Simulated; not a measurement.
Reactions of `O[SiH](O)[SiH2]F`.

Calculated with an electronic-structure code (gas phase, PBE0-D4/def2-TZVP geometries, no zero-point term in ΔE). CCSD(T)/CBS is the MP2 limit (def2-TZVPP, def2-QZVPP) plus CCSD(T) − MP2 in def2-TZVPP, frozen cores. This one scheme is used for every species. DFT in def2-TZVPP. B3LYP here is the variant with VWN-RPA as its local correlation; programs differ in this. Each species was taken in one conformer, which may not be the lowest.

| reaction | ωB97X-V (kJ/mol) | B3LYP-D4 (kJ/mol) | PBE0-D4 (kJ/mol) | HF/CBS(def2) (kJ/mol) | CCSD(T)/CBS(def2) (kJ/mol) |
| --- | --- | --- | --- | --- | --- |
| `O[SiH](O)[SiH2]F` + H₂ → `O[SiH](O)[SiH3]` + H–F | 99 | 102 | 89 | 103 | 96 |
| `O[SiH](O)[SiH2]F` → `O[SiH2]O` + `F[SiH]` | 193 | 179 | 200 | 164 | 181 |
| `O[SiH](O)[SiH2]F` + `C[SiH](F)S[SiH3]` → `C[SiH](F)S[SiH](O)O` + `F[SiH2][SiH3]` | -35 | -35 | -37 | -30 | -36 |
| `O[SiH](O)[SiH2]F` + `C=C(C)F` → `C=C(F)[SiH](O)O` + `C[SiH2]F` | -42 | -43 | -36 | -48 | -48 |
| `O[SiH](O)[SiH2]F` + `FCC[SiH3]` → `F[SiH2]C[SiH3]` + `O[SiH](O)CF` | -49 | -48 | -44 | -54 | -54 |

Largest T1 diagnostic: 0.015, for `F[SiH]`.

Wall times of runs on species here: PBE0-D4/def2-TZVP vibrational analysis (13 runs), 0.15 s to 3.3 min each. They ran on 2 to 4 threads of various AMD EPYC, Arm Neoverse and Intel Xeon processors (where recorded), plus one NVIDIA H100 GPU for one of the runs. Some shared hosts and GPUs; development build.
